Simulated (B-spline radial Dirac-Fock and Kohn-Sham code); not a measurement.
**X-ray emission lines of Lr²⁷⁺**

System: lawrencium as Lr²⁷⁺, configuration [Xe] 4f14 5d8.

The computed values come from a B-spline atomic structure program: Dirac-Fock (average of configuration) total-energy differences with a finite nucleus, the Breit interaction including its frequency dependence, and self-energy and vacuum-polarisation corrections. A line energy is the difference of two single-hole energies; the list is a selection of electric-dipole transitions between resolved j subshells. Electron correlation is not included.

```
 line  energy (keV)  wavelength (Å)
 K-N3       151.456        0.081862
 K-N2       151.004        0.082107
 K-M3       147.089        0.084292
 K-M2       145.476        0.085226
 K-L3       130.598        0.094936
 K-L2       123.854         0.10011
L1-O3        29.867         0.41512
L1-N3        28.592         0.43364
L1-N2        28.140         0.44060
L2-N1        26.938         0.46026
L1-M3        24.225         0.51180
L1-M2        22.612         0.54831
L3-O1        21.905         0.56601
L2-M1        21.170         0.58567
L3-N1        20.194         0.61397
L3-M1        14.425         0.85948
```
